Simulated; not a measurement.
Isolated molecules relaxed with PBE0-D4/def2-TZVP; ΔE leaves out vibrations. CCSD(T)/CBS adds triple-zeta CCSD(T) − MP2 to the extrapolated MP2 energy (def2 sets, frozen cores). Functionals use def2-TZVPP. For As outer-core shells are correlated without core-valence functions, which leaves a few kJ/mol of doubt a bond. Scalar relativity is left out up to krypton. Each species was taken in one conformer, which may not be the lowest.

Reaction (formal exchange of groups at the Si–C bond): `NC[SiH]([SiH3])S` + `CS[AsH2]` → `[SiH3][SiH](S)[AsH2]` + `CSCN`

`NC[SiH]([SiH3])S`:

Cartesian coordinates in Å:
```
N 1.151 1.329 -1.736
C 0.406 0.163 -1.293
Si -0.417 0.513 0.365
Si -1.466 -1.390 1.234
S 1.041 1.219 1.785
H 1.829 1.607 -1.036
H 1.653 1.146 -2.595
H -0.402 -0.047 -2.004
H 0.995 -0.767 -1.209
H -1.361 1.654 0.244
H -0.427 -2.396 1.594
H -2.235 -1.042 2.457
H -2.389 -2.009 0.242
H 1.625 0.020 1.951
```

`CS[AsH2]`:

Cartesian coordinates in Å:
```
C -1.147 -0.701 -0.463
S -0.135 -0.308 0.984
As 1.405 0.976 0.000
H -0.575 -1.244 -1.216
H -1.585 0.195 -0.901
H -1.951 -1.344 -0.102
H 1.375 2.097 1.032
H 2.613 0.329 0.666
```

`[SiH3][SiH](S)[AsH2]`:

```xyz
11

Si    0.827   -0.042   -1.571
Si   -0.766   -0.147    0.133
S    -1.834    1.712    0.081
As    0.194   -0.440    2.278
H     1.581   -1.324   -1.586
H     0.203    0.173   -2.904
H     1.769    1.072   -1.285
H    -1.694   -1.294   -0.080
H    -2.606    1.443    1.148
H     1.343    0.508    1.962
H     0.985   -1.661    1.824
```

`CSCN`:

Z-matrix (Å, degrees):
```
C
S 1 1.796
H 1 1.092 2 111.7
H 1 1.092 2 111.2 3 123.1
H 1 1.090 2 107.2 3 -118.3
C 2 1.826 1 99.8 3 -63.0
N 6 1.434 2 118.1 1 66.8
H 6 1.093 2 108.1 1 -57.6
H 6 1.092 2 103.9 1 -171.5
H 7 1.011 6 111.6 2 -67.4
H 7 1.012 6 111.0 2 52.9
```

```json
{"level": "r2SCAN-D4", "ΔE (kcal/mol)": "-0.8", "difference from CCSD(T)/CBS": "-0.5"}
{"level": "ωB97X-V", "ΔE (kcal/mol)": "0.3", "difference from CCSD(T)/CBS": "0.6"}
{"level": "B2PLYP", "ΔE (kcal/mol)": "0.4", "difference from CCSD(T)/CBS": "0.7"}
{"level": "PBE0", "ΔE (kcal/mol)": "-0.7", "difference from CCSD(T)/CBS": "-0.4"}
{"level": "HF/def2-TZVPP", "ΔE (kcal/mol)": "1.6", "difference from CCSD(T)/CBS": "1.9"}
{"level": "CCSD/def2-TZVPP", "ΔE (kcal/mol)": "0.3", "difference from CCSD(T)/CBS": "0.6"}
{"level": "CCSD(T)/def2-TZVPP", "ΔE (kcal/mol)": "0.0", "difference from CCSD(T)/CBS": "0.3"}
{"level": "SCS-MP2/def2-QZVPP", "ΔE (kcal/mol)": "0.3", "difference from CCSD(T)/CBS": "0.6"}
{"level": "HF/CBS(def2)", "ΔE (kcal/mol)": "1.8", "difference from CCSD(T)/CBS": "2.1"}
{"level": "CCSD/CBS(def2)", "ΔE (kcal/mol)": "0.0", "difference from CCSD(T)/CBS": "0.3"}
{"level": "CCSD(T)/CBS", "ΔE (kcal/mol)": "-0.3", "difference from CCSD(T)/CBS": "0"}
```

Largest T1 diagnostic among the species: 0.012.

In def2-TZVPP, CCSD(T) changes the Hartree–Fock value by −1.7 kcal/mol (the triples alone add −0.4 kcal/mol) and MP2 changes it by −1.9 kcal/mol.

CCSD(T)/CBS has its own doubt, a few kJ/mol and more with outer-core shells, so smaller differences from it don't rank the levels.

Wall-clock times of runs on species here (8 to 14 atoms): PBE0-D4/def2-TZVPP single point (4 runs), 1.2 to 4 s each on 2 to 4 threads, plus one NVIDIA H100 GPU for one of the runs; r2SCAN-D4/def2-TZVPP single point (4 runs), 1.6 to 7 s each on 2 to 4 threads, plus one NVIDIA H100 GPU for one of the runs; wB97X-V/def2-TZVPP single point (4 runs), 2.8 to 11 s each on 2 to 4 threads, plus one NVIDIA H100 GPU for one of the runs; PBE0-D4/def2-TZVP relaxation (4 runs), 14 to 36 s each on 2 to 4 threads, plus one NVIDIA H100 GPU for one of the runs; CCSD(T)/def2-TZVPP single point (4 runs), 7 s to 7.8 min each on 2 to 4 threads, plus one NVIDIA H100 GPU for one of the runs; PBE0-D4/def2-TZVP vibrational analysis (2 runs), 40 s to 3.2 min each on 2 threads. They ran on various AMD EPYC, Arm Neoverse and Intel Xeon processors. The hosts and some GPUs were shared, and the program was a development build.
